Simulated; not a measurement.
Stretching the Si1–H4 bond in F2H2Si (SMILES F[SiH2]F) (multiplicity 1 held, fragments rigid). Energies count from the point at 1.470 Å.
Geometry at that point (charge 0, multiplicity 1):
```xyz
5

Si     0.2240    -0.1459     0.3605
F     -0.8952    -0.9509    -0.4350
F      0.4091     1.2675    -0.3474
H      1.4898    -0.8862     0.2617
H     -0.2505     0.0788     1.7333
```

R- and RO- levels are restricted; in cc, def2 and unpolarised 6-31G sets they are followed outwards from rest. Active spaces are followed from a long bond inwards. Curves can end on different states.

Cores are frozen in the correlated methods.

Programs: an electronic-structure code (Gaussian basis) for Hartree–Fock, density functionals and correlated methods.

R-PBE/cc-pV(T+d)Z gives 5.352 eV for the energy at R = 4.703 Å.

Q: How do the other levels lie against it? Give each less PBE: R-r2SCAN/cc-pV(T+d)Z, R-B3LYP/cc-pV(T+d)Z, R-wB97X-V/cc-pV(T+d)Z, R-MP2/cc-pV(T+d)Z, R-CCSD(T)/cc-pV(T+d)Z, SC-NEVPT2 on CASSCF(2,2)/cc-pV(T+d)Z, FIC-MRCISD+Q on CASSCF(2,2)/cc-pV(T+d)Z.

A: R-r2SCAN/cc-pV(T+d)Z 0.456; R-B3LYP/cc-pV(T+d)Z 0.584; R-wB97X-V/cc-pV(T+d)Z 1.841; R-MP2/cc-pV(T+d)Z 0.342; R-CCSD(T)/cc-pV(T+d)Z -1.353; SC-NEVPT2 on CASSCF(2,2)/cc-pV(T+d)Z -1.187; FIC-MRCISD+Q on CASSCF(2,2)/cc-pV(T+d)Z -0.979 eV. 4 of 7 lie above PBE; the widest gap is to R-wB97X-V/cc-pV(T+d)Z. This far out on a bond-breaking curve restricted coupled cluster ends too high or turns over (here R-CCSD(T) has dropped below both multireference levels), so its value shows a failure of the method and is not the bond's true energy.

Doubts at one or more of the structures used: a restricted determinant that unrestricted orbitals would lower (R-PBE/cc-pV(T+d)Z, R-r2SCAN/cc-pV(T+d)Z, R-B3LYP/cc-pV(T+d)Z, R-wB97X-V/cc-pV(T+d)Z, R-MP2/cc-pV(T+d)Z, R-CCSD(T)/cc-pV(T+d)Z); other coupled-cluster roots lie near (R-CCSD(T)/cc-pV(T+d)Z); T1 above 0.05 (R-CCSD(T)/cc-pV(T+d)Z).

The program is a code for electronic structure.
